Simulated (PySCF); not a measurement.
Al2(mu-NH2)2(H)4 (Al2H8N2), SMILES [NH2][AlH2].[NH2][AlH2] (of the two monomers; the molecule is their bridged dimer), neutral, multiplicity 1. Atoms are numbered in the order given.

```xyz
12

Al     0.0000     0.0000    -1.4227
Al     0.0000     0.0000     1.4227
N      0.0000    -1.3629     0.0000
H      0.8169    -1.9749     0.0000
H     -0.8169    -1.9749     0.0000
H     -1.4053     0.0000    -2.1772
H      1.4053     0.0000    -2.1772
N      0.0000     1.3629     0.0000
H      0.8169     1.9749     0.0000
H     -0.8169     1.9749     0.0000
H     -1.4053     0.0000     2.1772
H      1.4053     0.0000     2.1772
```
Charge 0, spin multiplicity 1.

The structure is a stationary point at PBE0-D3(BJ)/def2-SVP. The isomer is the one that the SMILES or the coordinates give; other isomers of the formula were not compared.

Two levels are set side by side: PBE/pcSseg-1 (PySCF) and B3LYP/pcSseg-1 (PySCF). GIAO shifts against NH3 (¹⁵N), TMS (¹H) at the same level; non-relativistic, no solvent, atoms listed together averaged. Differences are taken from unrounded values.

| quantity | PBE |
|---|---|
| δ(¹⁵N) of N3, N8 (ppm) | 33.7 |
| δ(¹H) of H4, H5, H9, H10 (ppm) | 1.17 |
| δ(¹H) of H6, H7, H11, H12 (ppm) | 4.78 |

Problem. These are the PBE values. What does B3LYP give? (Estimate from the structure and the level; the computed values follow.)

Solution. 
```csv
quantity,B3LYP,PBE minus B3LYP
"δ(¹⁵N) of N3, N8 (ppm)",31.4,2.3
"δ(¹H) of H4, H5, H9, H10 (ppm)",1.14,0.03
"δ(¹H) of H6, H7, H11, H12 (ppm)",4.49,0.30
```

Rough cost on one machine, each run with all the roots and properties that it gave: B3LYP against PBE within a factor of 2.
